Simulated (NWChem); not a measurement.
```csv
,SMILES,formula,geometry optimised at
A,OB(Br)Br,BHOBr2,PBE0/def2-SVP
B,F[Si@H]([SiH3])C=O,CH5FOSi2,PBE0/def2-SVP
C,CCI,C2H5I,PBE0/def2-SVP
D,O=C([SiH3])[SiH2]F,CH5FOSi2,PBE0/def2-SVP
```

Question: Rank by dipole moment, lowest first, as NWChem gives it at B3LYP/def2-TZVP; def2 core potentials past Kr. Flexible species stand in one conformer each, which need not be the lowest.

Answer: D (0.69 D), B (0.95 D), A (1.77 D), C (2.02 D)
